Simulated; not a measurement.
Consider the redistribution: `F[Si]([SiH3])(Cl)Cl` + `O=C1C[SiH]1[SiH2]O` → `O=C1C[SiH]1[SiH3]` + `O[SiH2][Si](F)(Cl)Cl`.

Isolated molecules relaxed with PBE0-D4/def2-TZVP; ΔE leaves out vibrations. CBS: MP2 limit from def2 TZ/QZ plus the TZ coupled-cluster correction, frozen cores. DFT in def2-TZVPP. B3LYP here is the variant with VWN-RPA as its local correlation; programs differ in this. Each species was taken in one conformer, which may not be the lowest.

| level | ΔE (kJ/mol) |
| --- | --- |
| B3LYP-D4 | 0.7 |
| B2PLYP | 1.5 |
| PBE | 2.3 |
| r2SCAN | 1.7 |
| PBE0 | 1.7 |
| SCS-MP2/def2-TZVPP | 0.9 |
| HF/def2-QZVPP | 0.2 |
| MP2/def2-QZVPP | 1.2 |

(1) What does CCSD(T)/CBS give? (An estimate is asked.)

Largest T1 diagnostic among the species: 0.017.

## Answers

(1) The program gave: +1.5 kJ/mol. The listed levels differ from it by -0.8, 0.0, 0.8, 0.2, 0.2, -0.6, -1.3, -0.3 kJ/mol.

CCSD(T)/CBS has its own doubt, a few kJ/mol and more with outer-core shells, so smaller differences from it don't rank the levels.

Wall-clock times of runs on species here (8 to 12 atoms): PBE0-D4/def2-TZVPP single point (4 runs), 1.8 to 5.5 s each; CCSD(T)/def2-TZVPP single point (4 runs), 41 s to 4.5 min each. They ran on 4 threads of AMD EPYC 7R13 or Arm Neoverse V2 (where recorded). Some hosts were shared with other jobs. The program was a development build.
